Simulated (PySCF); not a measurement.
MAs for M along the sixth-period p block

PBE0 with double-zeta basis sets in PySCF, for the lowest determinant that a PBE0 search found; no spin–orbit coupling. De refers to high-spin ground-configuration atoms. A positive dipole means M(−)As(+).

```json
{"M": "Tl", "basis": "def2-SVP", "state (unpaired electrons)": "triplet (π ↑↑)", "Re (Å)": "2.824", "ωe (cm⁻¹)": "158", "De (eV)": "1.74", "μ (D)": "-2.60"}
{"M": "Pb", "basis": "def2-SVP", "state (unpaired electrons)": "doublet (π ↑)", "Re (Å)": "2.521", "ωe (cm⁻¹)": "247", "De (eV)": "2.34", "μ (D)": "-2.42"}
{"M": "At", "basis": "def2-SVP", "state (unpaired electrons)": "triplet (π ↑↑)", "Re (Å)": "2.597", "ωe (cm⁻¹)": "229", "De (eV)": "2.16", "μ (D)": "0.22"}
```

The shortest bond is that of AsPb (2.521 Å), the longest that of TlAs (2.824 Å).

The state changes along the series, so neighbouring rows are not always alike in their bonding.

These are scalar-relativistic numbers at best; spin–orbit coupling would shift them, the dissociation energy most. States were picked by a PBE0 search and need not be the measured ground states.
